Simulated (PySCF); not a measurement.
C$_{5}$H$_{5}$Ga, singlet, at a GFN2-xTB geometry (such geometries of metal compounds can be far from the true shape).

The PySCF input:
```python
from pyscf import gto, scf, dft

mol = gto.Mole()
mol.atom = '''
    Ga    0.82046811    0.07834816   -0.84393474
    C    -0.22664510   -1.09131291    1.11797043
    C    -1.23694331   -0.96981387    0.14704436
    C    -1.52780411    0.39740014   -0.00880099
    C    -0.69726776    1.12088583    0.86580735
    C     0.10689274    0.20081057    1.56219039
    H     0.14049946   -2.01641121    1.53457804
    H    -1.77666302   -1.78585216   -0.30787105
    H    -2.32860640    0.80860100   -0.60360638
    H    -0.75256370    2.18150219    1.05606823
    H     0.77342765    0.43554862    2.37753887
'''
mol.basis = '3-21g'
mol.verbose = 4
mol.build()

mf = dft.RKS(mol)
mf.xc = 'mn15'
mf.kernel()
mf.analyze()
```

Q: What is the computed dipole moment (PySCF with MN15/3-21G)?

A: 0.37 D

Q: Give the nuclear repulsion energy at the level MN15/3-21G.

A: 370.9543 Eh

Q: What is the computed HOMO-LUMO gap (MN15/3-21G)?

A: 7.48 eV

Q: What total energy does MN15/3-21G give?

A: -2107.1967 Eh

Q: What HOMO energy does MN15/3-21G give?

A: -7.22 eV

Q: Predict the number of basis functions from MN15/3-21G.

A: 77
